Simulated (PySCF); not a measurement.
**Gd(III) with different ligands**

Computed with PySCF 2.14.0, r2SCAN, def2-SVP on the ligands, density fitting, scalar-relativistic core potentials, no spin-orbit coupling, vacuum. The metal has lcecp-1-SVP with ECP53. Each complex is relaxed within the symmetry of a template of the same shape. Distances are means of the shortest metal–ligand contacts, charges and spins Mulliken's; removal energies are rigid, with the ligand's formal charge and no counterpoise, so too large; for an anion taken off a cation in vacuum most of it is the attraction of opposite charges, and multiply charged cations can part far more cheaply with an electron moved from ligand to metal. lcecp potentials hold a fixed number of 4f electrons in the core, out of states, spins and gaps. Ligands: Cp cyclopentadienyl, mal malondialdehyde enolate.

(1) Order these by the energy to remove one first-named ligand, lowest first.
A. [Gd(mal)2]+
B. [Gd(P5)2]+
C. [Gd(NH2)2]+
D. [Gd(Cp)2]+

(2) What else do they give?

Moved off a saddle point of the template and relaxed again: [Gd(Cp)2]+, [Gd(NH2)2]+. One start shape was tried for each, so a minimum needn't be the lowest isomer.

## Answers

(1) B (11.45), D (13.93), A (14.98), C (16.96).

(2) 
```json
{"complex": "[Gd(Cp)2]+", "point group": "C1", "M–first ligand (Å)": "2.612", "charge on M (e)": "1.02", "removal of one first-named ligand (eV)": "13.93", "unstable modes (below −25 cm⁻¹)": "not given"}
{"complex": "[Gd(NH2)2]+", "point group": "C2v", "M–first ligand (Å)": "2.101", "charge on M (e)": "1.21", "removal of one first-named ligand (eV)": "16.96", "unstable modes (below −25 cm⁻¹)": "not given"}
{"complex": "[Gd(P5)2]+", "point group": "D5d", "M–first ligand (Å)": "3.078", "charge on M (e)": "1.22", "removal of one first-named ligand (eV)": "11.45", "unstable modes (below −25 cm⁻¹)": "not given"}
{"complex": "[Gd(mal)2]+", "point group": "D2d", "M–first ligand (Å)": "2.222", "charge on M (e)": "1.54", "removal of one first-named ligand (eV)": "14.98", "unstable modes (below −25 cm⁻¹)": "not given"}
```

Run times: 12 timed runs behind this (inputs of 7 to 21 atoms) needed 1.2 s to 6.6 min of wall time each (median 36 s), on 2 to 4 threads of various Arm Neoverse and Intel Xeon processors. The hosts were shared, so the times are rough.
